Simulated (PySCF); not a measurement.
**Two-dimensional NMR puzzle**

Compound of formula C8H5NO. Correlations simulated from computed shifts and the bond graph:

HSQC (one-bond C–H):
```
   δH     δC
10.25  195.3
 8.31  136.9
 8.17  140.3
```

COSY cross peaks (H two or three bonds apart, from the bond graph; peaks can be absent where the dihedral angle is near 90°):
```
  δH    δH
8.31  8.17
```

HMBC (two and three bonds, from the bond graph):
```
   δH                                 δC
10.25                       142.2, 136.9
 8.31  195.3, 142.2, 140.3, 136.9, 123.1
 8.17  142.2, 140.3, 136.9, 123.8, 123.1
```

Carbons without hydrogens: δ 142.2, 123.8, 123.1.

How the numbers were obtained: shieldings: GIAO PBE0/pcSseg-1, GFN2-xTB structure, in PySCF (equivalent nuclei averaged, single conformer, no relativistic terms, no solvent model).

References, each an isolated molecule treated in the same way: 1H (σ = 31.72 ppm) and 13C (σ = 186.93 ppm) vs TMS.

Exchangeable hydrogens are left out of these lists.

Assemble the structure.

Results:

4-formylbenzonitrile.

Atom-mapped SMILES (the numbers label the heavy atoms): `[N:1]#[C:2][c:3]1[cH:4][cH:5][c:6]([CH:7]=[O:8])[cH:9][cH:10]1`; H(Xn) means a hydrogen on atom n.

- δC 195.3 is C7, an aldehyde carbonyl carbon (δH 10.25).
- δC 142.2 is C6, a substituted aromatic carbon.
- δC 140.3 is C4/C10, an aromatic CH (δH 8.17).
- δC 136.9 is C5/C9, an aromatic CH (δH 8.31).
- δC 123.8 is C2, a nitrile carbon.
- δC 123.1 is C3, a substituted aromatic carbon.
- HMBC from δH 10.25 reaches the proton-free carbon C6.
- HMBC from δH 8.31 reaches the proton-free carbons C6, C3.
- HMBC from δH 8.17 reaches the proton-free carbons C6, C2, C3.
- COSY links 8.31–8.17.

This is the structure that produced the data.

Shifts are as computed. Against solution values, carbons near 30 ppm lie about +3 ppm off and those near 130 ppm about +5 ppm. Of 1211 compounds with measured shifts, 218 miss one by over three times the rms of a fit or turn the order of signals round; such compounds aren't used in these exercises.

The PBE0/pcSseg-1 NMR shielding run behind this (15 atoms in its input) took 20 s of wall time on one thread (processor not recorded).
